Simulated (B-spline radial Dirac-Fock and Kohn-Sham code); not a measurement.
**Sg⁹⁹⁺: scattering cross sections and density moments**

System: seaborgium as Sg⁹⁹⁺ in the configuration 1s2 2s2 2p3 (predicted ground configuration).

Input file task.json (cfg lists n, l and occupation; rrms is the nuclear radius in fm):

```json
{"items": [{
  "Z": 106,
  "q": 99,
  "cfg": [[1, 0, 2], [2, 0, 2], [2, 1, 3]],
  "A": 269,
  "rrms": 5.9666,
  "do": ["scatter"],
  "s": [0.0, 0.05, 0.1, 0.15, 0.2, 0.25, 0.3, 0.35, 0.4, 0.45, 0.5, 0.6, 0.7, 0.8, 0.9, 1.0, 1.1, 1.2, 1.4, 1.6, 1.8, 2.0, 2.5, 3.0, 3.5, 4.0, 5.0, 6.0],
  "pz": [0, 0.1, 0.2, 0.3, 0.4, 0.5, 0.6, 0.8, 1.0, 1.2, 1.4, 1.6, 1.8, 2.0, 2.5, 3.0, 4.0, 5.0, 7.0, 10.0, 15.0, 20.0, 30.0, 40.0, 60.0, 100.0],
  "hv_scatter": [8047.8, 10000, 17479.3, 20000, 30000, 50000, 100000, 1000000]
}]}
```

Run with: `python xray_run.py task.json out`

Method: Dirac-Fock densities. Computed with a radial finite-basis atomic code.

| Item | Value |
| --- | --- |
| Sum of ⟨r⟩ | 0.2353 bohr |
| Sum of ⟨r²⟩ | 0.01166 bohr² |
| Sum of ⟨1/r⟩ | 512.66 per bohr |
| Langevin diamagnetic susceptibility | -0.00923 × 10⁻⁶ cm³/mol |
| Lamb shielding (α²/3)Σ⟨1/r⟩ | 9100 ppm |

Coherent scattering is the Thomson cross section weighted by f₀², without anomalous dispersion; incoherent scattering is Klein-Nishina weighted by S. The Lamb formula is the non-relativistic shielding expression. Electron correlation is left out. A dash stands where the photon energy is too low for the impulse approximation behind that column.

| hν (keV) | coherent (b) | incoherent (b) | incoherent per electron (b) |
| --- | --- | --- | --- |
| 8.0478 | 32.43 | – | – |
| 10 | 32.34 | – | – |
| 17.4793 | 31.82 | – | – |
| 20 | 31.58 | – | – |
| 30 | 30.40 | – | – |
| 50 | 27.10 | – | – |
| 100 | 17.85 | – | – |
| 1000 | 0.6917 | 1.319 | 0.188 |
